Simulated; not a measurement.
Species: the niobium ion Nb34+. Configuration: [He] 2s2 2p3 (the NIST ground configuration).

All-electron calculation, Dirac Kohn-Sham, PBE, spin-unpolarised, spherical densities, point nucleus; open shells are shared between the two j in proportion to 2j + 1. Program: a radial shooting solver on a logarithmic mesh with Libxc functionals.

Energy parts (Ry):
| part | energy |
|---|---|
| total | -5223.36907 |
| kinetic | 5454.63062 |
| electron-nucleus | -11027.42413 |
| Hartree | 449.76138 |
| exchange-correlation | -100.33693 |

Orbitals (lengths in bohr, moments of r in powers of bohr; r(max) is where P^2 peaks):
orbital  occ.  eigenvalue (Ry)     <r^2>      <r^4>  <1/r>   r(max)
1s1/2       2        -1559.558  0.001746  7.854e-06  42.49  0.02346
2s1/2       2        -346.2798   0.02666   0.001192  10.12   0.1297
2p1/2       1        -335.4643   0.01970  0.0007514  10.06   0.1002
2p3/2       2        -327.5300   0.02083  0.0008286  9.609   0.1037

The highest occupied level is 2p3/2 at -4456.3 eV. The density falls to 0.001 e/bohr^3 at r = 0.53 bohr.

The calculation behind this took 0.04 s of wall time on one thread (processor not recorded).
